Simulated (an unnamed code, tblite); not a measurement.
Two members of one family (Series Fe(hfac)2L2), computed with the unnamed code in the gas phase. HOMO and LUMO are taken over both spins. Binding counts from free atoms in the multiplicity of their measured ground term, without zero-point energy. Singlets are spin-restricted. Names give formal oxidation states. The structures are stationary points that may keep the symmetry of their start. Remarks come from the PBE and PBE0 runs and from stability tests at other levels; not every state was tested.

First: cis-Fe(H2O)2(hfac)2 (quintet, charge 0, PBE-D4/def2-SVP geometry).

```xyz
35

Fe    0.3415   -0.1517    0.4297
O     0.8237   -1.0417    2.4234
H     1.7862   -0.8553    2.4013
H     0.7786   -1.9735    2.1173
O     2.6278    0.2142    0.6936
H     2.4242    1.1581    0.8920
H     3.1268    0.2274   -0.1448
O    -1.5984    0.0658    0.6993
C    -2.2324    1.0523    1.1923
C    -3.7600    0.8616    1.2260
F    -4.0770   -0.2117    1.9793
F    -4.2295    0.6525   -0.0192
F    -4.3982    1.9364    1.7409
C    -1.6746    2.2556    1.6786
C    -0.2940    2.4963    1.6536
C     0.2574    3.8268    2.1870
F     0.9815    4.4466    1.2297
F     1.0782    3.5975    3.2371
F    -0.7142    4.6691    2.5904
O     0.6137    1.6989    1.2249
H    -2.3415    3.0288    2.0753
O     0.7279   -2.1256    0.0417
C     0.8085   -2.6942   -1.1008
C     0.9865   -4.2201   -1.0198
F     2.0983   -4.5160   -0.3093
F     1.1032   -4.7952   -2.2355
F    -0.0673   -4.7789   -0.3902
C     0.7608   -2.0704   -2.3574
C     0.5846   -0.6764   -2.4841
C     0.5472   -0.0451   -3.8887
F     1.5742    0.8232   -4.0270
F    -0.6002    0.6336   -4.0685
F     0.6498   -0.9683   -4.8704
O     0.4538    0.1618   -1.5369
H     0.8532   -2.6824   -3.2604
```

```tsv
level	HOMO (eV)	LUMO (eV)	gap (eV)	binding per atom (eV)
PBE-D4/def2-SVP	-4.68	-3.77	0.90	5.00
B3LYP-D4/6-31G	-5.81	-3.26	2.55	4.29
PBE0-D4/def2-SVP	-6.31	-2.85	3.46	4.75
```

Metal–donor distances: 6 × O 1.97 to 2.33 Å. The relaxed singlet lies at 0.04 eV (PBE-D4/def2-TZVP) to 1.13 eV (PBE0-D4/def2-TZVP) from the quintet, nearly a tie at some levels. The relaxed triplet lies at 0.32 eV (PBE-D4/def2-TZVP) to 1.51 eV (BHLYP-D4/def2-TZVP) from the quintet. Remarks: restricted SCF unstable in HF (singlet), spin-contaminated (⟨S²⟩ up to 2.13) (triplet).

Second: trans-Fe(MeOH)2(hfac)2 (quintet, charge 0, PBE-D4/def2-SVP geometry).

```
atom   x (Å)   y (Å)   z (Å)
 Fe1   0.125  -0.216   0.237
  O2   0.879  -1.813   1.499
  C3   2.301  -1.939   1.641
  H4   0.498  -2.649   1.169
  H5   2.552  -2.742   2.367
  H6   2.666  -0.971   2.027
  H7   2.793  -2.138   0.666
  O8  -0.596   1.300  -1.185
  C9  -1.967   1.354  -1.597
 H10  -0.002   1.462  -1.944
 H11  -2.188   2.317  -2.103
 H12  -2.575   1.285  -0.676
 H13  -2.236   0.509  -2.264
 O14   1.276   1.059   1.264
 C15   0.943   1.765   2.270
 C16   2.128   2.494   2.927
 F17   2.755   3.287   2.038
 F18   3.026   1.582   3.374
 F19   1.754   3.254   3.977
 C20  -0.347   1.912   2.812
 C21  -1.443   1.182   2.312
 C22  -2.844   1.425   2.898
 F23  -3.678   1.849   1.916
 F24  -2.847   2.358   3.874
 F25  -3.354   0.285   3.406
 O26  -1.421   0.303   1.391
 H27  -0.501   2.599   3.652
 O28  -0.921  -1.684  -0.709
 C29  -0.793  -2.038  -1.926
 C30  -1.989  -2.829  -2.483
 F31  -3.063  -2.009  -2.605
 F32  -2.330  -3.831  -1.653
 F33  -1.739  -3.358  -3.701
 C34   0.259  -1.696  -2.798
 C35   1.327  -0.883  -2.368
 C36   2.243  -0.250  -3.424
 F37   3.527  -0.239  -3.041
 F38   1.847   1.052  -3.587
 F39   2.161  -0.850  -4.629
 O40   1.557  -0.486  -1.179
 H41   0.214  -2.013  -3.845
```

Problem. Estimate the same table for the second.

Solution. 
```json
{"level": "PBE-D4/def2-SVP", "HOMO (eV)": "-4.58", "LUMO (eV)": "-3.58", "gap (eV)": "1.00", "binding per atom (eV)": "4.89"}
{"level": "B3LYP-D4/6-31G", "HOMO (eV)": "-5.55", "LUMO (eV)": "-3.12", "gap (eV)": "2.42", "binding per atom (eV)": "4.27"}
{"level": "PBE0-D4/def2-SVP", "HOMO (eV)": "-6.09", "LUMO (eV)": "-2.78", "gap (eV)": "3.31", "binding per atom (eV)": "4.67"}
```

Metal–donor distances: 6 × O 2.00 to 2.20 Å. The relaxed triplet lies at 0.12 eV (BLYP-D4/def2-SVP) to 1.21 eV (r2SCAN0-D4/def2-SVP) from the quintet. Remarks: restricted SCF unstable at other levels (singlet), restricted SCF unstable (singlet).

Run times on AMD EPYC 7R13: PBE-D4/def2-TZVP single point in the unnamed code (4 runs, 35 atoms), 8.5 to 14 s each on one NVIDIA H100 GPU, with 2 threads; PBE-D4/def2-SVP single point in the unnamed code (4 runs, 35 to 41 atoms), 9.1 to 18 s each on one NVIDIA H100 GPU, with 2 threads; PBE0-D4/def2-TZVP single point in the unnamed code (4 runs, 35 atoms), 8 to 24 s each on one NVIDIA H100 GPU, with 2 threads; PBE0-D4/def2-SVP single point in the unnamed code (4 runs, 35 to 41 atoms), 13 to 26 s each on one NVIDIA H100 GPU, with 2 threads; BHLYP-D4/def2-TZVP single point in the unnamed code (3 runs, 35 atoms), 12 to 24 s each on one NVIDIA H100 GPU, with 2 threads; PBE-D4/def2-SVP relaxation in the unnamed code (2 runs, 35 to 41 atoms), 3 to 3.4 min each on one NVIDIA H100 GPU, with 2 threads. Each time covers all that its run computed. The hosts and some GPUs were shared, and the unnamed code was a development build.
